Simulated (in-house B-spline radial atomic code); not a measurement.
Response and correlation of Bk⁵¹⁺

Closed shell [Kr] 4d10. Computed with a B-spline radial code for spherical atoms: Dirac-Hartree-Fock, relativistic RPA (time-dependent Dirac-Hartree-Fock) for the response and second-order many-body perturbation theory for correlation, no-pair Dirac-Coulomb Hamiltonian, finite nucleus.

Command:
```bash
python run_mb.py task.json out
```
Settings (nuclear radius in fm, box in bohr, cutoff in hartree):
```
basis_form          2
Z                   97
core_configuration  [Kr] 4d10
rms_radius          5.81532
mass_number         247
speed_of_light      137.036
box_radius          1.907
lmax                7
intervals           55
virtual_cutoff      235225.0
```

Time taken, with all properties: 7.8 s on 1 thread of Arm Neoverse V2 (shared host).

```tsv
multipole (bohr³, bohr⁵, bohr⁷)	uncoupled	coupled RPA
dipole	0.02055	0.017764
quadrupole	0.0012541	?
octupole	0.00020169	0.00021358
```

Question: What is the coupled quadrupole polarisability?

Answer: 0.0012781 atomic units, +2 % against the uncoupled value.

Question: Which subshells carry the dipole polarisability?

Answer: 4d5/2 59.3 %, 4d3/2 34.2 %, 4p3/2 4.0 %.

Question: What does the dipole shielding factor come to?

Answer: The dipole shielding factor is 0.475, against the exact N/Z = 46/97 = 0.474 of the non-relativistic theorem.

Dipole polarisability at imaginary frequency:

```tsv
u (Eh)	α(iu) (bohr³)
0	0.01776
7.5	0.01503
18.7	0.009201
37.5	0.00491
56.2	0.003221
75	0.002319
112	0.001408
150	0.0009463
187	0.0006879
262	0.0004087
375	0.0002258
562	0.000111
750	6.566e-05
1120	3.106e-05
1870	1.167e-05
3750	3e-06
```

Question: What dispersion coefficients follow for two such ions (the dispersion part alone)?

Answer: C6 = (3/π)∫α(iu)²du = 0.005037 hartree·bohr⁶ and C8 = 0.002574 hartree·bohr⁸.

Lowest J = 1 odd-parity excitations:

| energy (eV) | oscillator strength | leading channel | weight |
| --- | --- | --- | --- |
| 308.9 | 0.000812 | 4d5/2 → f5/2 | 0.944 |
| 354.04 | 0.381 | 4d5/2 → f7/2 | 0.684 |
| 429.57 | 2.83 | 4d3/2 → f5/2 | 0.789 |
| 1037.7 | 0.494 | 4d3/2 → p1/2 | 0.999 |
| 1114.9 | 0.595 | 4d5/2 → p3/2 | 0.99 |
| 1187.2 | 0.0343 | 4d3/2 → p3/2 | 0.992 |
| 1242.8 | 0.634 | 4p3/2 → s1/2 | 0.988 |
| 1415.9 | 0.000471 | 4d5/2 → f5/2 | 0.941 |

Second-order correlation energy by the highest angular momentum of the excited pair (hartree): s -0.04033, p -0.278, d -0.6296, f -1.415, g -0.4313, h -0.191, i -0.08682, k -0.04437.

Question: What is the second-order correlation energy at the partial-wave limit?

Answer: The listed waves sum to -3.1163 hartree; extrapolating the increments as (l + 1/2)⁻⁴ gives -3.207 hartree, -1.9 eV per electron.
